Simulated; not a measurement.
The gradient vanishes at this geometry of [TiCl3]+.

```xyz
4

Ti    -0.0217     0.3545     0.5940
Cl     1.6791    -0.1006    -0.8535
Cl    -0.9711    -1.1301     1.7824
Cl    -0.6863     0.8762    -1.5228
```
Charge +1, spin multiplicity 3.

Question: A frequency calculation with PBE0/def2-TZVP, unrestricted as run follows. What does it show?

Answer: Minimum. Harmonic wavenumbers (cm⁻¹): 68, 76, 193, 307, 403, 546. At this level the state lies 46.8 kcal/mol above the end found at multiplicity 1. At this point <S²> = 2.01.
